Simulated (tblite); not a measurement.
C₈H₁₄OSi.
SMILES with atom numbers: `[O:1]=[CH:2][C@@H:3]1[CH2:4][SiH2:5][C@H:6]([CH:7]2[CH2:8][CH2:9]2)[CH2:10]1` (hydrogens: H11 on C2; H12 on C3; H13, H14 on C4; H15, H16 on Si5; H17 on C6; H18 on C7; H19, H20 on C8; H21, H22 on C9; H23, H24 on C10)

Cartesian coordinates in Å at the GFN2-xTB level; atoms count from 1:
```
atom  x, y, z in Å
O1     3.883    0.659   -1.249
C2     3.031    1.137   -0.554
C3     1.965    0.381    0.184
C4     2.090   -1.138    0.040
Si5    0.340   -1.819    0.357
C6    -0.471   -0.082    0.339
C7    -1.805    0.005   -0.357
C8    -2.768    1.102   -0.009
C9    -3.062   -0.312    0.394
C10    0.581    0.807   -0.334
H11    2.955    2.237   -0.424
H12    2.030    0.666    1.241
H13    2.431   -1.365   -0.971
H14    2.851   -1.525    0.714
H15    0.194   -2.483    1.655
H16   -0.148   -2.677   -0.724
H17   -0.604    0.268    1.368
H18   -1.773   -0.299   -1.397
H19   -2.484    1.801    0.764
H20   -3.359    1.546   -0.795
H21   -3.853   -0.838   -0.118
H22   -2.976   -0.571    1.438
H23    0.395    1.866   -0.141
H24    0.546    0.652   -1.415
```

Calculated harmonic vibrations of the isolated species, GFN2-xTB (tblite), most abundant isotopes, no scaling. Errors from tens to a few hundred cm⁻¹ against measured bands are possible. Modes of hydrogen on silicon can be 10 to 20 % off. One conformer, not necessarily the lowest.

Harmonic wavenumbers (cm⁻¹): 46.0, 53.6, 73.0, 123.5, 140.2, 212.7, 256.8, 307.6, 326.2, 386.3, 441.8, 457.1, 486.7, 529.2, 633.9, 658.9, 698.1, 776.4, 777.7, 796.2, 803.5, 850.2, 859.5, 898.4, 927.1, 961.2, 985.1, 1007.6, 1024.6, 1061.5, 1068.1, 1073.2, 1089.8, 1109.3, 1119.2, 1149.0, 1157.6, 1177.4, 1215.6, 1230.2, 1242.9, 1265.2, 1276.3, 1307.5, 1321.7, 1383.5, 1400.9, 1443.3, 1478.6, 1493.3, 1497.4, 1788.0, 2252.5, 2271.7, 2726.7, 2911.0, 2927.8, 2963.1, 2977.0, 2988.4, 3017.4, 3033.0, 3086.2, 3088.0, 3090.4, 3107.8.

A = 2236, B = 636.0, C = 524.4 MHz; mass 154.081 u (most abundant isotopes); point group C1, symmetry number 1.

Q: What is the zero-point energy?

A: Half the sum of the wavenumbers: 43145 cm⁻¹ = 516.13 kJ/mol.

Q: What is S at 273.15 K and 1 bar for an ideal gas of classical rigid rotors and harmonic oscillators?

A: Translation 169.86, rotation 126.29, vibration 127.86: S = 424.0 J/(mol K).

Q: And Cp and H(273.15 K) − H(0)?

A: Cp = 171.29 J/(mol K), of which vibrations give 138.03 (their classical limit is 66 R = 548.8); H(273.15 K) − H(0) = 27.39 kJ/mol without the zero-point energy, 18.31 from vibrations.

Q: Which modes carry the vibrational entropy at 273.15 K?

A: 46.0 cm⁻¹: 20.12; 53.6 cm⁻¹: 18.86; 73.0 cm⁻¹: 16.31; 123.5 cm⁻¹: 12.03; 140.2 cm⁻¹: 11.02; 212.7 cm⁻¹: 7.79 J/(mol K); the other 60 give 41.72 together.

Q: What must be added to the electronic energy to get the Gibbs energy at 273.15 K and 1 bar?

A: ZPE + [H(273.15 K) − H(0)] − T·S = 516.13 + 27.39 − 115.82 = 427.70 kJ/mol.

Q: How do the functions run with temperature in this model?

A: 
```
 T (K)  S (J/(mol K))  Cp (J/(mol K))  H − H(0) (kJ/mol)  G − H(0) (kJ/mol)  ln q(vib)
    50          257.3            59.9               2.24             -10.62       0.73
   100          306.0            82.8               5.82             -24.78       2.21
298.15          439.6           186.0              31.86             -99.22       8.06
373.15          486.1           229.4              47.46            -133.94      10.31
   500          562.5           293.0              80.75            -200.49      14.19
   750          699.2           380.4             165.80            -358.62      21.85
  1000          816.9           436.2             268.37            -548.50      29.16
```

q(vib) and H(0) count from the zero-point level.

Hindered rotation and anharmonicity are outside this model. Other conformers, if any are populated, would add a mixing term that is left out. The structure is chiral; the term R ln 2 for an equal mix with its mirror image is left out.

The GFN2-xTB harmonic vibrations run behind this (24 atoms in its input) needed 1.1 s (wall time) on one thread of Arm Neoverse V2. The host was shared with other jobs, which can slow a run.
